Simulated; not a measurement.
`N#C[SiH](C#N)C#N` + `C[SeH]` → `N#CC[SeH]` + `N#C[SiH2]C#N` at 400 K and 1 bar (formal exchange of groups at a C–Si bond).

Calculated with an electronic-structure code (gas phase, PBE0-D4/def2-TZVP geometries, no zero-point term in ΔE). CCSD(T)/CBS is the MP2 limit (def2-TZVPP, def2-QZVPP) plus CCSD(T) − MP2 in def2-TZVPP, frozen cores. For Se outer-core shells are correlated without core-valence functions, which leaves a few kJ/mol of doubt a bond. Scalar relativity is left out up to krypton. One conformer a species, not always the lowest.

| species | CCSD(T)/CBS energy (Eh) | H − E (kJ/mol) | S (J/(mol·K)) |
| --- | --- | --- | --- |
| `N#C[SiH](C#N)C#N` | -567.90600 | 126.4 | 396.0 |
| `C[SeH]` | -2441.15625 | 135.4 | 284.5 |
| `N#CC[SeH]` | -2533.28529 | 139.6 | 334.6 |
| `N#C[SiH2]C#N` | -475.76279 | 117.1 | 344.1 |

H − E and S are ideal-gas, rigid-rotor, harmonic terms from PBE0-D4/def2-TZVP, for one conformer and one mirror image of each species. 1 Eh = 2625.50 kJ/mol, R = 8.31446 J/(mol·K).

Question: By hand: ΔE, ΔH, ΔS and ΔG.

Answer: ΔE = (-2533.28529) + (-475.76279) − (-567.90600) − (-2441.15625) = 0.01417 Eh = 37.2 kJ/mol. Δ(H − E) = 139.6 + 117.1 − 126.4 − 135.4 = -5.1, so ΔH = 32.1 kJ/mol. ΔS = 334.6 + 344.1 − 396.0 − 284.5 = -1.8 J/(mol·K). ΔG = 32.1 − 400 × (-1.8)/1000 = 32.8 kJ/mol.

Question: By hand: the equilibrium constant, and the temperature at which ΔG would vanish if ΔH and ΔS stayed fixed.

Answer: log₁₀ K = −ΔG/(RT ln 10) = -4.3. ΔH and −TΔS have one sign here, so there is no such temperature. One of them is within its doubt of zero, so this could turn.

The number of gas molecules stays the same, so ΔS is small and ΔH decides. A doubt of 5 kJ/mol in ΔE shifts log₁₀ K by 0.7 here. Other conformers and mirror images would add mixing entropy, several J/(mol·K) or more a flexible species. These are equilibria of isolated gas molecules and say nothing of rates. Largest T1 diagnostic: 0.015 (customary marks: 0.02 for closed shells, 0.045 for open ones).

Wall times of runs on species here (6 to 8 atoms): PBE0-D4/def2-TZVPP single point (4 runs), 1.5 to 2.9 s each; MP2/def2-QZVPP single point (4 runs), 9 to 19 s each; PBE0-D4/def2-TZVP relaxation (4 runs), 9.5 to 20 s each; CCSD(T)/def2-TZVPP single point (4 runs), 17 s to 2.2 min each; PBE0-D4/def2-TZVP vibrational analysis (4 runs), 43 s to 2.1 min each. They ran on 2 to 4 threads of Arm Neoverse V1 or Arm Neoverse V2 (where recorded). Some hosts were shared with other jobs. The program was a development build.
